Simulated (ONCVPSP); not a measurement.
# LDA (Perdew-Zunger) ONCV dataset for dysprosium (Dy), scalar-relativistic all-electron reference.

Input for ONCVPSP 4.0.1:

```
# ATOM AND REFERENCE CONFIGURATION
# atsym  z   nc   nv     iexc    psfile
  Dy 66.00    9    3        3      upf
#
#   n    l    f
    1    0    2.00
    2    0    2.00
    2    1    6.00
    3    0    2.00
    3    1    6.00
    3    2   10.00
    4    0    2.00
    4    1    6.00
    4    2   10.00
    4    3   10.00
    5    0    2.00
    5    1    6.00
#
# PSEUDOPOTENTIAL AND OPTIMIZATION
# lmax
    3
#
#   l,   rc,      ep,       ncon, nbas, qcut
    0    2.20    0.00    3    8    5.90
    1    1.90    0.00    5   10    6.60
    2    2.20    0.14    4    7    5.20
    3    1.00    0.00    4    9   20.00
#
# LOCAL POTENTIAL
# lloc, lpopt,  rc(5),   dvloc0
    4    4    0.75    0.00
#
# VANDERBILT-KLEINMAN-BYLANDER PROJECTORs
# l, nproj, debl
    0    2    1.30
    1    2    3.90
    2    2    3.40
    3    3    0.80
#
# MODEL CORE CHARGE
# icmod, fcfact, rcfact
    3    5.25    1.50
#
# LOG DERIVATIVE ANALYSIS
# epsh1, epsh2, depsh
   -4.00    5.00    0.02
#
# OUTPUT GRID
# rlmax, drl
    6.00    0.01
#
# TEST CONFIGURATIONS
# ncnf
    4
# nvcnf
#   n    l    f
    4
    4    3   10.00
    5    0    2.00
    5    1    6.00
    6    0    2.00
#
    4
    4    3   10.00
    5    0    2.00
    5    1    6.00
    6    0    1.00
#
    3
    4    3    9.00
    5    0    2.00
    5    1    6.00
#
    5
    4    3   10.00
    5    0    2.00
    5    1    6.00
    5    2    1.00
    6    0    1.00
#
```

Command:

```bash
oncvpsp.x < Dy.dat > Dy.out
```

The program printed (shortened: citation, most of the input echo, consistency checks and plot data are left out):

```
[... start of the log left out ...]

   3   2       -0.505040       -0.502960     54.21

   4   3       -0.638837       -0.627431    610.49

 Testing for highly-localized positive-energy ghosts
       l    <radius>/rc     E Basis Diag.   E Cutoff

       1        0.213977        2.069683    137.44  WARNING - GHOST(+)

       2        0.842314        7.405448     54.21  WARNING - GHOST(+)

Test configuration 0

   n   l     f        eae           eps        diff
   1   0  2.0000-1970.77647669
   2   0  2.0000 -328.65129393
   2   1  6.0000 -291.78315099
   3   0  2.0000  -73.53274432
   3   1  6.0000  -62.21580481
   3   2 10.0000  -47.63576735
   4   0  2.0000  -14.93627974
   4   1  6.0000  -11.20917512
   4   2 10.0000   -6.13389734
   4   3 10.0000   -0.63881056   -0.63883665   -2.61D-05
   5   0  2.0000   -2.32577182   -2.32576762    4.20D-06
   5   1  6.0000   -1.45584926   -1.45585396   -4.70D-06

    Total energies and differences
      AE_ref= -1.21486844D+04  AE_tst= -1.21486844D+04  dif=  0.00D+00
      PS_ref= -1.48283641D+02  PS_tst= -1.48283641D+02  dif= -6.25D-13
      PSP excitation error=  6.25D-13

Test configuration 1

sratom123: lschfb convergence ERROR n,l,iter=   4   3   4
```

The run stopped because the all-electron bound-state solver failed for one shell.

The run took about 5.8 s on one core of a shared server CPU.
